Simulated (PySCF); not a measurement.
C₅H₆, SMILES C1=CCC=C1 (PBE0/def2-SVP optimised geometry):

```
11

C      0.734     0.986     0.000
C      1.176    -0.290     0.000
C      0.000    -1.214     0.000
C     -1.175    -0.289     0.000
C     -0.730     0.986     0.000
H      1.356     1.884     0.000
H      2.216    -0.619     0.000
H     -0.001    -1.884     0.881
H     -0.001    -1.884    -0.880
H     -2.216    -0.617     0.000
H     -1.351     1.884     0.000
```

Method: PBE0/def2-TZVP (PySCF).

Task: What are the frontier orbital energies and the dipole moment?

Result: HOMO-2 -10.10 eV, HOMO-1 -8.54 eV, HOMO -6.31 eV, LUMO -0.53 eV, LUMO+1 1.64 eV; dipole moment 0.49 D.

On the same geometry PBE/def2-TZVP in PySCF gives HOMO-2 -8.61 eV, HOMO-1 -7.34 eV, HOMO -5.31 eV, LUMO -1.48 eV, LUMO+1 0.84 eV; dipole moment 0.53 D.

Meta-Löwdin charges at PBE0/def2-TZVP: C1 -0.14, C2 -0.14, C3 -0.22, C4 -0.14, C5 -0.14, H6 0.12, H7 0.12, H8 0.14, H9 0.14, H10 0.12, H11 0.12.
